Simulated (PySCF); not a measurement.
B(H)2(Me)(SH2) (CH₇BS), SMILES BC.S (of its parts, which are bonded in the computed structure), neutral, multiplicity 1. Atoms are numbered in the order given.

```xyz
10

B     -0.7811    -0.6618     0.0000
H     -1.4540    -0.5513     1.0157
H     -1.4540    -0.5513    -1.0157
C      0.3707    -1.7704     0.0000
H      1.0196    -1.7377    -0.8924
H     -0.1056    -2.7660     0.0000
H      1.0196    -1.7377     0.8924
S      0.0437     1.1912     0.0000
H      0.9783     1.1085     0.9775
H      0.9783     1.1085    -0.9775
```

Geometry: PBE0-D3(BJ)/def2-SVP.

All values below come from ωB97X/def2-TZVPD (PySCF).

Symmetry labels are those of the subgroup Cs that the program uses (full group Cs).

Computed valence orbital energies around the gap with their symmetry:
```json
[
 {"orbital": "HOMO−7", "symmetry": "A'", "energy (eV)": "-16.81"},
 {"orbital": "HOMO−6", "symmetry": "A\"", "energy (eV)": "-16.27"},
 {"orbital": "HOMO−5", "symmetry": "A'", "energy (eV)": "-13.74"},
 {"orbital": "HOMO−4", "symmetry": "A'", "energy (eV)": "-13.38"},
 {"orbital": "HOMO−3", "symmetry": "A\"", "energy (eV)": "-13.36"},
 {"orbital": "HOMO−2", "symmetry": "A'", "energy (eV)": "-11.09"},
 {"orbital": "HOMO−1", "symmetry": "A'", "energy (eV)": "-10.77"},
 {"orbital": "HOMO", "symmetry": "A\"", "energy (eV)": "-10.57"},
 {"orbital": "LUMO", "symmetry": "A'", "energy (eV)": "1.04"},
 {"orbital": "LUMO+1", "symmetry": "A\"", "energy (eV)": "1.71"},
 {"orbital": "LUMO+2", "symmetry": "A'", "energy (eV)": "1.84"},
 {"orbital": "LUMO+3", "symmetry": "A'", "energy (eV)": "1.97"}
]
```
